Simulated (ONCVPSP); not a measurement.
## LDA (Perdew-Wang 92) ONCV dataset for Ga (Z = 31), scalar-relativistic all-electron reference.

* Element: gallium
* Generator: ONCVPSP 4.0.1
* Type: optimised norm-conserving Vanderbilt (ONCV)
* Functional: LDA (Perdew-Wang 92)
* Relativity: scalar-relativistic
* Frozen core: [Ar]
* Valence charge: 13
* Reference configuration: 3d10 4s1.5 4p1.5
* Partial waves: 4s: rc 1.35 bohr, ncon 4, nbas 9, qcut 5 1/bohr, local; 4p: rc 2.35 bohr, ncon 4, nbas 7, qcut 3.8 1/bohr, 2 projectors, debl 3.4 Ha; 3d: rc 1.40 bohr, ncon 4, nbas 9, qcut 12.2 1/bohr, 2 projectors, debl 1.6 Ha
* Local potential: the s channel
* Core correction: Teter function, fcfact 4.5, rcfact 1

All-electron outer shells of the reference configuration (LDA (PZ), scalar-relativistic, ld1.x):

| shell | level (eV) | outermost node (bohr) | outermost maximum (bohr) |
| --- | --- | --- | --- |
| 3s | -148.42 | 0.27 | 0.56 |
| 3p | -99.64 | 0.24 | 0.56 |
| 3d | -20.36 | – | 0.53 |
| 4s | -9.75 | 0.81 | 1.87 |
| 4p | -3.14 | 0.87 | 2.47 |

(1) Does this generation succeed?

## Answers

(1) No. ONCVPSP 4.0.1 stopped with "optimize: ERROR ps0norm > uunorm, code will stop": the continuity conditions at rc already need more norm inside rc than the all-electron wave has, so norm conservation cannot be met. It happened in the s channel.

The ONCVPSP run behind this lasted 0.32 s of wall time on one thread (processor not recorded).
